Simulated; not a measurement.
A set of 12 reactions (substitution), with CCSD(T)/CBS values in kJ/mol:

```
                                                                        reaction     ΔE
                                          `C=CS` + `CC[SeH]` → `C=C[Se]CC` + H₂S  -13.6
                                 `C=Cc1ccccc1` + `BNC` → `BN(C)C=C` + `c1ccccc1`   14.7
                             `CCCF` + `C[Si](O)(F)Cl` → `CCO[Si](C)(F)Cl` + `CF`   56.7
               `[AlH2][CH2][CH2][GeH3]` + `BO` → `BO[CH2][GeH3]` + `[CH3][AlH2]`   42.3
                        `N=C(O)[CH2][SnH3]` + CH₃OH → `COC(=N)O` + `[CH3][SnH3]`    1.2
`CC(C)c1cccc(O)c1` + `[OH][Al]([F])[Cl]` → `CC(C)[O][Al]([F])[Cl]` + `Oc1ccccc1`   45.9
                                           `NBCF` + `CB(O)O` → `CB(O)OCF` + `BN`   46.5
                               `BO[CH2][GeH3]` + CH₃NH₂ → `CN[CH2][GeH3]` + `BO`  -29.0
                                                 `O=CCBr` + H–F → `FCBr` + `C=O`   83.6
          `C[CH2][Sn][NH2]` + `[OH][Sn][SH]` → `C[S][Sn][OH]` + `[CH3][Sn][NH2]`    2.1
            `CCCCC#N` + `[CH3][GeH]([OH])[F]` → `CC[O][GeH]([CH3])[F]` + `CCC#N`   45.1
                         `O=C[SiH](F)[SiH3]` + CH₃OH → `COC=O` + `F[SiH2][SiH3]`  -66.6
```

Calculated with an electronic-structure code (gas phase, PBE0-D4/def2-TZVP geometries, no zero-point term in ΔE). CCSD(T)/CBS is the MP2 limit (def2-TZVPP, def2-QZVPP) plus CCSD(T) − MP2 in def2-TZVPP, frozen cores. This one scheme is used for every species. Functionals use def2-TZVPP. B3LYP here is the variant with VWN-RPA as its local correlation; programs differ in this. def2 core potentials past Kr. For Br, Ge, Se, Sn outer-core shells are correlated without core-valence functions, which leaves a few kJ/mol of doubt a bond. Scalar relativity is left out up to krypton. Each species was taken in one conformer, which may not be the lowest.

Problem. Give the mean, mean absolute and largest difference (level minus CCSD(T)/CBS, kJ/mol) for: PBE0-D4, B3LYP-D4, ωB97X-V, ωB97M-V, B2PLYP, PBE, r2SCAN, B3LYP, HF/def2-TZVPP, CCSD/def2-TZVPP, CCSD(T)/def2-TZVPP, HF/CBS(def2), MP2/CBS(def2), CCSD/CBS(def2). (An estimate is asked.)

Solution. The program gave:
```csv
level,mean,mean absolute,largest
PBE0-D4,-2.5,3.4,-8.5
B3LYP-D4,-5.1,6.8,-14.9
ωB97X-V,-5.3,6.5,-14.6
ωB97M-V,-3.4,4.4,-11.6
B2PLYP,-4.1,5.7,-12.5
PBE,-3.8,6.6,-15.3
r2SCAN,-5.0,6.7,-14.1
B3LYP,-5.7,9.0,-21.0
HF/def2-TZVPP,-8.3,12.4,-23.7
CCSD/def2-TZVPP,-2.2,3.0,-6.6
CCSD(T)/def2-TZVPP,-2.1,2.6,-5.1
HF/CBS(def2),-8.3,12.4,-23.7
MP2/CBS(def2),2.8,4.9,11.6
CCSD/CBS(def2),0.0,1.1,-3.0
```

The largest T1 diagnostic in the set is 0.017, for `[OH][Sn][SH]` (customary mark 0.02).

CCSD(T)/CBS is a level of theory with its own doubt, and the functionals carry their triple-zeta basis error, so these figures describe this set and don't rank the functionals.

Wall-clock times of runs on species here (2 to 22 atoms): PBE0-D4/def2-TZVPP single point (45 runs), 0.15 to 6 s each on 2 to 4 threads, plus one NVIDIA H100 GPU for 8 of the runs; B97M-V/def2-TZVPP single point (37 runs), 0.45 to 15 s each on 2 to 4 threads, plus one NVIDIA H100 GPU for 4 of the runs; PBE0-D4/def2-TZVP relaxation (45 runs), 0.6 to 83 s each on 2 to 4 threads, plus one NVIDIA H100 GPU for 8 of the runs; PBE0-D4/def2-TZVP vibrational analysis (35 runs), 1.2 s to 4 min each on 2 to 4 threads, plus one NVIDIA H100 GPU for 3 of the runs. They ran on various AMD EPYC, Arm Neoverse and Intel Xeon processors (where recorded). Some hosts and some GPUs were shared, and the program was a development build.
